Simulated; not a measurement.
Results of a calculation; reference values are marked as such.
At+, configuration [Hg] 6p4.

Level of theory: non-relativistic Kohn-Sham, PBE, spin-unpolarised, spherical densities, point nucleus; relativity is left out, which matters for an element this heavy (a radial shooting solver on a logarithmic mesh with Libxc functionals).

Energy parts (eV):
| part | energy |
|---|---|
| total | -578793.53 |
| kinetic | 578665.28 |
| electron-nucleus | -1375266.47 |
| Hartree | 228250.51 |
| exchange-correlation | -10442.86 |

Orbitals (lengths in bohr, moments of r in powers of bohr; <r^-3> diverges for s and p1/2; r(90%) holds 90 % of the orbital's charge):
| orbital | occ. | eigenvalue (eV) | r(90%) | <r^4> | <r^-3> |
|---|---|---|---|---|---|
| 1s | 2 | -85164.82 | 0.0316 | 4.513e-07 | - |
| 2s | 2 | -14487.64 | 0.114 | 0.00007166 | - |
| 2p | 6 | -13972.70 | 0.102 | 0.00004464 | 21950 |
| 3s | 2 | -3521.691 | 0.273 | 0.002372 | - |
| 3p | 6 | -3274.580 | 0.265 | 0.002077 | 4872 |
| 3d | 10 | -2813.246 | 0.239 | 0.001354 | 877.3 |
| 4s | 2 | -821.2742 | 0.580 | 0.04935 | - |
| 4p | 6 | -711.0393 | 0.589 | 0.05198 | 1199 |
| 4d | 10 | -506.8435 | 0.606 | 0.05763 | 194.5 |
| 4f | 14 | -227.9299 | 0.641 | 0.07298 | 46.45 |
| 5s | 2 | -157.2903 | 1.25 | 1.066 | - |
| 5p | 6 | -118.4026 | 1.34 | 1.398 | 243.7 |
| 5d | 10 | -53.4282 | 1.63 | 3.099 | 29.38 |
| 6s | 2 | -23.1343 | 3.10 | 40.20 | - |
| 6p | 4 | -14.4488 | 3.70 | 81.29 | 27.89 |

The highest occupied level is 6p at -14.449 eV. For comparison, the ionisation energy in NIST's Atomic Spectra Database is 17.88 eV (semi-empirical). In exact Kohn-Sham theory the highest level is minus the ionisation energy, but local and semilocal functionals leave it too shallow, through self-interaction and a potential that decays too fast; potentials with the right tail come closer.

Beside tabulated values, note that spin-unpolarised runs miss the spin-polarisation part of the exchange energy of open shells.

Time and hardware: the calculation behind this took 0.13 s (wall time) on one thread (processor not recorded).
